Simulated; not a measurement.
A set of 12 reactions (redistribution), with CCSD(T)/CBS values in kJ/mol:

```json
{"reaction": "`BCS[SiH2]C` + `CBSCF` → `CBS[SiH2]C` + `BCSCF`", "ΔE": "-10.8"}
{"reaction": "`[SiH3][CH2][AlH][GaH2]` + `C=C[Te][GeH3]` → `[GaH2][Te][GeH3]` + `C=[CH][AlH][CH2][SiH3]`", "ΔE": "-145.8"}
{"reaction": "`[NH2][Zr]([OH])([OH])[Cl]` + `FB1BC1` → `[NH2][Zr]([OH])([F])[Cl]` + `OB1BC1`", "ΔE": "-38.3"}
{"reaction": "`[F][Al]([O][SiH3])[O][SiH3]` + `F[SiH2]N[SiH2]F` → `[SiH3][O][AlH][O][SiH3]` + `F[SiH2]N[SiH](F)F`", "ΔE": "19.6"}
{"reaction": "`[CH3][SnH2][NH][SiH3]` + `FB(F)I` → `[CH3][SnH2][I]` + `FB(F)N[SiH3]`", "ΔE": "-178.4"}
{"reaction": "`O[SiH](F)N[SiH2]F` + `N[CH](O)[GeH3]` → `NC(O)[SiH2]F` + `O[SiH](F)[NH][GeH3]`", "ΔE": "41.9"}
{"reaction": "`CC(C)[NH][Ti]([OH])([OH])[OH]` + `CC1=CC(C(F)(F)F)=[O+][Ti-]([Cl])([Cl])([Cl])[O]1` → `CC1=CC(C(F)(F)F)=[O+][Ti-]([OH])([OH])([OH])[O]1` + `CC(C)[NH][Ti]([Cl])([Cl])[Cl]`", "ΔE": "-42.9"}
{"reaction": "`N[SiH]1[O][GeH2]1` + `C[O][Ga]([OH])[Cl]` → `Cl[SiH]1[O][GeH2]1` + `C[O][Ga]([NH2])[OH]`", "ΔE": "49.4"}
{"reaction": "`O[SiH2][NH][GeH3]` + `C[O][GeH2][OH]` → `[SiH3][NH][GeH3]` + `C[O][GeH]([OH])[OH]`", "ΔE": "54.5"}
{"reaction": "`BCS[SiH2]C` + `C[C](F)(Cl)[GeH3]` → `B[C](F)(Cl)[GeH3]` + `CCS[SiH2]C`", "ΔE": "4.5"}
{"reaction": "`N=C[Si](N)(O)F` + `C[SiH](F)CF` → `N[Si](O)(F)CF` + `C[SiH](F)C=N`", "ΔE": "7.3"}
{"reaction": "`O[SiH](O)[SiH2]F` + `FCC[SiH3]` → `F[SiH2]C[SiH3]` + `O[SiH](O)CF`", "ΔE": "-54.0"}
```

Gas-phase electronic energies from the program, PBE0-D4/def2-TZVP geometries. CCSD(T)/CBS adds triple-zeta CCSD(T) − MP2 to the extrapolated MP2 energy (def2 sets, frozen cores). Functionals use def2-TZVPP. B3LYP here is the variant with VWN-RPA as its local correlation; programs differ in this. Elements past krypton have def2 core potentials. For Ga, Ge, I, Sn, Te, Ti, Zr outer-core shells are correlated without core-valence functions, which leaves a few kJ/mol of doubt a bond. Scalar relativity is left out up to krypton. One conformer a species, not always the lowest. Close contacts that the SMILES don't draw, and that count in the energies: Cl···B 2.11 Å in `B[C](F)(Cl)[GeH3]`.

(1) Give the mean, mean absolute and largest difference (level minus CCSD(T)/CBS, kJ/mol) for: r2SCAN-D4, PBE0-D4, B3LYP-D4, ωB97X-V, B2PLYP, PBE, r2SCAN, B3LYP, HF/def2-TZVPP, MP2/def2-TZVPP, CCSD/def2-TZVPP, MP2/def2-QZVPP, HF/CBS(def2), MP2/CBS(def2). (An estimate is asked.)

The largest T1 diagnostic in the set is 0.022, for `CC(C)[NH][Ti]([Cl])([Cl])[Cl]` (customary mark 0.02).

CCSD(T)/CBS is a level of theory with its own doubt, and the functionals carry their triple-zeta basis error, so these figures describe this set and don't rank the functionals.

## Answers

(1) The calculation gave: 
| level | mean | mean absolute | largest |
| --- | --- | --- | --- |
| r2SCAN-D4 | -0.7 | 3.4 | -8.7 |
| PBE0-D4 | -0.1 | 4.7 | 9.5 |
| B3LYP-D4 | 0.1 | 3.5 | 6.8 |
| ωB97X-V | -0.9 | 3.0 | -8.5 |
| B2PLYP | -0.7 | 2.5 | -6.4 |
| PBE | 1.1 | 6.7 | -15.9 |
| r2SCAN | -0.7 | 3.4 | -8.7 |
| B3LYP | -0.2 | 4.1 | -8.7 |
| HF/def2-TZVPP | -3.3 | 10.3 | -35.7 |
| MP2/def2-TZVPP | -1.3 | 3.7 | -8.9 |
| CCSD/def2-TZVPP | -0.1 | 2.0 | 4.7 |
| MP2/def2-QZVPP | -1.4 | 2.9 | -8.5 |
| HF/CBS(def2) | -3.1 | 10.0 | -35.0 |
| MP2/CBS(def2) | -1.5 | 3.0 | -8.4 |

Wall-clock times of runs on species here (4 to 21 atoms): PBE0-D4/def2-TZVPP single point (47 runs), 1.5 to 12 s each on 2 to 11 threads, plus one NVIDIA H100 GPU for 6 of the runs; r2SCAN-D4/def2-TZVPP single point (47 runs), 2 to 17 s each on 2 to 11 threads, plus one NVIDIA H100 GPU for 6 of the runs; wB97X-V/def2-TZVPP single point (47 runs), 3.4 to 46 s each on 2 to 11 threads, plus one NVIDIA H100 GPU for 6 of the runs; PBE0-D4/def2-TZVP relaxation (47 runs), 11 s to 3.1 min each on 2 to 11 threads, plus one NVIDIA H100 GPU for 9 of the runs; CCSD(T)/def2-QZVPP single point, 35 s on one NVIDIA H100 GPU, with 2 threads; CCSD(T)/def2-TZVPP single point (47 runs), 3 s to 12 min each on 2 to 11 threads, plus one NVIDIA H100 GPU for 10 of the runs. They ran on various AMD EPYC, Arm Neoverse and Intel Xeon processors (where recorded). Some hosts and some GPUs were shared, and the program was a development build.
